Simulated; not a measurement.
Reactions of Cl2F3HSi2 (`F[Si](F)(F)[SiH](Cl)Cl`).

Program: an electronic-structure code. Geometries: PBE0-D4/def2-TZVP. ΔE: electronic, gas phase. CBS: MP2 limit from def2 TZ/QZ plus the TZ coupled-cluster correction, frozen cores. This one scheme is used for every species. DFT in def2-TZVPP. B3LYP here is the variant with VWN-RPA as its local correlation; programs differ in this. Open shells (•) are unrestricted, without spin–orbit coupling. def2 core potentials past Kr. For Ge, I outer-core shells are correlated without core-valence functions, which leaves a few kJ/mol of doubt a bond. Scalar relativity is left out up to krypton. One conformer a species, not always the lowest.

| reaction | PBE-D4 (kcal/mol) | CCSD/CBS(def2) (kcal/mol) | B3LYP-D4 (kcal/mol) | CCSD(T)/CBS(def2) (kcal/mol) |
| --- | --- | --- | --- | --- |
| `F[Si](F)(F)[SiH](Cl)Cl` + `Cl[SiH]1NCO1` → `F[Si](F)(Cl)[SiH](Cl)Cl` + `F[SiH]1NCO1` | -0.3 | 0.0 | -0.3 | 0.0 |
| `F[Si](F)(F)[SiH](Cl)Cl` + `O[SiH2]O` → `O[SiH2]O[SiH](Cl)Cl` + `F[SiH](F)F` | -29.0 | -37.4 | -35.0 | -36.7 |
| `F[Si](F)(F)[SiH](Cl)Cl` → `Cl[Si]Cl` + `F[SiH](F)F` | 30.2 | 28.8 | 28.0 | 29.0 |
| `F[Si](F)(F)[SiH](Cl)Cl` + `BN[SiH](F)F` → `F[SiH](F)N[SiH](Cl)Cl` + `B[Si](F)(F)F` | 20.8 | 14.9 | 17.9 | 15.7 |
| `F[Si](F)(F)[SiH](Cl)Cl` + `O[SiH](O)O[SiH2]F` → `O[SiH](O)O[Si](F)(F)F` + `F[SiH2][SiH](Cl)Cl` | -2.3 | -3.8 | -2.6 | -3.5 |
| `F[Si](F)(F)[SiH](Cl)Cl` + HI → `Cl[SiH](Cl)I` + `F[SiH](F)F` | -20.9 | -25.7 | -22.2 | -25.7 |
| `F[Si](F)(F)[SiH](Cl)Cl` + `[NH2][GeH3]` → `N[SiH](Cl)Cl` + `F[Si](F)(F)[GeH3]` | -22.2 | -24.3 | -23.1 | -24.0 |
| `F[Si](F)(F)[SiH](Cl)Cl` + `F[Si](F)(F)S` → `F[Si](F)(F)S[Si](F)(F)F` + `Cl[SiH2]Cl` | -13.9 | -17.2 | -15.7 | -17.2 |
| `F[Si](F)(F)[SiH](Cl)Cl` → `F[Si](F)F`• + `Cl[SiH]Cl`• | 77.4 | 82.3 | 78.7 | 83.5 |
| `F[Si](F)(F)[SiH](Cl)Cl` + HCl → `F[Si](F)(Cl)[SiH](Cl)Cl` + H–F | 9.3 | 11.9 | 11.7 | 11.2 |

Largest T1 diagnostic: 0.014, for `F[Si](F)F`•.

Wall times of runs on species here (2 to 11 atoms): PBE-D4/def2-TZVPP single point (26 runs), 0.2 to 10 s each on 2 to 4 threads, plus one NVIDIA H100 GPU for 6 of the runs; PBE0-D4/def2-TZVP vibrational analysis (22 runs), 1.2 s to 4.8 min each on 2 to 4 threads, plus one NVIDIA H100 GPU for 3 of the runs. They ran on various AMD EPYC, Arm Neoverse and Intel Xeon processors (where recorded). Some hosts and some GPUs were shared, so the times are rough. The program was a development build.
